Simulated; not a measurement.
Reactions of `C[SiH2]BS`.

Calculated with an electronic-structure code (gas phase, PBE0-D4/def2-TZVP geometries, no zero-point term in ΔE). CCSD(T)/CBS is the MP2 limit (def2-TZVPP, def2-QZVPP) plus CCSD(T) − MP2 in def2-TZVPP, frozen cores. This one scheme is used for every species. Functionals use def2-TZVPP. For Br outer-core shells are correlated without core-valence functions, which leaves a few kJ/mol of doubt a bond. Scalar relativity is left out up to krypton. One conformer a species, not always the lowest.

| reaction | PBE0-D4 (kcal/mol) | CCSD(T)/CBS(def2) (kcal/mol) |
| --- | --- | --- |
| `C[SiH2]BS` + HBr → `C[SiH2]BBr` + H₂S | 4.5 | 2.9 |
| `C[SiH2]BS` + `C#CS` → `C#CSB[SiH2]C` + H₂S | 4.9 | 7.4 |
| `C[SiH2]BS` + H–F → `FBS` + `C[SiH3]` | -31.4 | -31.9 |
| `C[SiH2]BS` + HCl → `C[SiH2]BCl` + H₂S | 3.1 | 2.4 |
| `C[SiH2]BS` + SiH₄ → `[SiH3][SiH2]BS` + CH₄ | -6.5 | -4.1 |

Largest T1 diagnostic: 0.016, for `[SiH3][SiH2]BS`.

Wall-clock times of runs on species here: MP2/def2-QZVPP single point (5 runs), 16 to 47 s each. They ran on 2 to 4 threads of various AMD EPYC, Arm Neoverse and Intel Xeon processors. Shared hosts; development build.
